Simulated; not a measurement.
Compare A (`BC(C)(C)Cl`) with its isomer B (`CC(C)BCl`).

Gas-phase electronic energies from the program, PBE0-D4/def2-TZVP geometries. CCSD(T)/CBS is the MP2 limit (def2-TZVPP, def2-QZVPP) plus CCSD(T) − MP2 in def2-TZVPP, frozen cores. Functionals use def2-TZVPP. One conformer a species, not always the lowest. Close contacts that the SMILES don't draw, and that count in the energies: Cl···B 2.09 Å in `BC(C)(C)Cl`.

Problem. Which isomer does CCSD(T)/CBS put lower? Give the gap. (Best estimate.)

Solution. The calculation gave: B, by 128.1 kJ/mol.

Problem. Give E(B) − E(A) in kJ/mol with HF/def2-TZVPP, CCSD(T)/def2-TZVPP, MP2/def2-TZVPP, PBE-D4, r2SCAN-D4, CCSD/def2-TZVPP, B2PLYP. (Best estimate.)

Solution. The program gave: HF/def2-TZVPP -149.8, CCSD(T)/def2-TZVPP -129.2, MP2/def2-TZVPP -128.8, PBE-D4 -117.0, r2SCAN-D4 -122.6, CCSD/def2-TZVPP -135.1, B2PLYP -130.0. None reverses the order clearly.

Largest T1 diagnostic: 0.011.

The D4 term adds +3.6 kJ/mol with B3LYP and +1.6 kJ/mol with PBE0; it sums over pairs of atoms, weighted by their polarisabilities, and B3LYP, whose exchange is more repulsive, gets the larger term. From PBE to PBE0 (25 % exact exchange), in def2-TZVPP and without D4, E(B) − E(A) moves by −7.2 kJ/mol.

B3LYP here is the variant with VWN-RPA as its local correlation; programs differ in this.

Wall-clock times of runs on species here (13 atoms): PBE-D4/def2-TZVPP single point (2 runs), 2.9 to 3 s each; r2SCAN-D4/def2-TZVPP single point (2 runs), 5.5 s each; PBE0-D4/def2-TZVP relaxation (2 runs), 31 to 49 s each; CCSD(T)/def2-TZVPP single point (2 runs), 3.3 to 3.4 min each. They ran on 4 threads of Arm Neoverse V1. The hosts were shared, so the times are rough. The program was a development build.
